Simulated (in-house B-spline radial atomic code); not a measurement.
## RPA and G0W0 on PBEsol: Pa⁵⁺

Configuration [Xe] 4f14 5d10 6s2 6p6, mean-field start PBEsol. Computed with an all-electron radial atomic-structure program (B-spline basis): all electrons, scalar-relativistic (spin-free one-electron X2C), finite nucleus, each spin shell either full or empty, empty states to l = 9 with an (l + 1/2)⁻⁴ tail; G0W0 by contour deformation at full frequency.

Without the two-electron picture change, the correlation of inner shells comes somewhat too large for so heavy an element.

Spin-orbit coupling, left out, splits p levels strongly here.

Command:
```bash
python run_gw.py task.json out
```
Settings (radii: box in bohr, nucleus in fm):
```
Z                        91
electrons                86
configuration            [Xe] 4f14 5d10 6s2 6p6
hamiltonian              x2c
method                   pbesol
lmax                     9
rms_radius               5.69952
spin_polarised           False
box_radius               10.43
intervals                66
```

Time taken, with all properties: 9 s on 1 thread of Arm Neoverse N1, with other jobs on the host.

Energies (hartree):

```tsv
term	value
mean-field total	-27203.66250
Hartree-Fock functional on these orbitals	-27203.50997
direct second order	-8.9389
second-order exchange	2.1968
SOSEX correction	2.0802
```

(1) What is the RPA correlation energy, and what remains with SOSEX?

Quasi-particle levels (eV):

```json
{"level": "6p", "occupied": "yes", "mean field": "-70.21", "Σx - vxc": "-5.62", "Σc": "?", "QP weight": "?", "G0W0": "?"}
{"level": "5d", "occupied": "yes", "mean field": "-147.14", "Σx - vxc": "-13.10", "Σc": "1.91", "QP weight": "0.862", "G0W0": "-158.33"}
{"level": "5f", "occupied": "no", "mean field": "-52.97", "Σx - vxc": "12.16", "Σc": "-4.73", "QP weight": "0.924", "G0W0": "-45.55"}
```

G0W0 = mean field + (Σx - vxc) + Σc, with Σc (partial-wave tail included) taken at the quasi-particle energy. Only the outer levels were computed. Levels of low weight are left out.

(2) Where does G0W0 put 6p?

## Answers

(1) RPA gives -7.9264 hartree (-2.51 eV per electron); RPA + SOSEX gives -5.8461, and the second-order doubles -6.7421 hartree (no singles). SOSEX takes back 26 % of the RPA value.

(2) At -76.73 eV, with Σc = -0.91 eV and a quasi-particle weight of 0.927. The tabulated removal energy is 72 ± 2 eV (NIST, tabulated theory); the calculation leaves out spin-orbit coupling, Breit and QED terms, and what these don't explain is the method's own error.
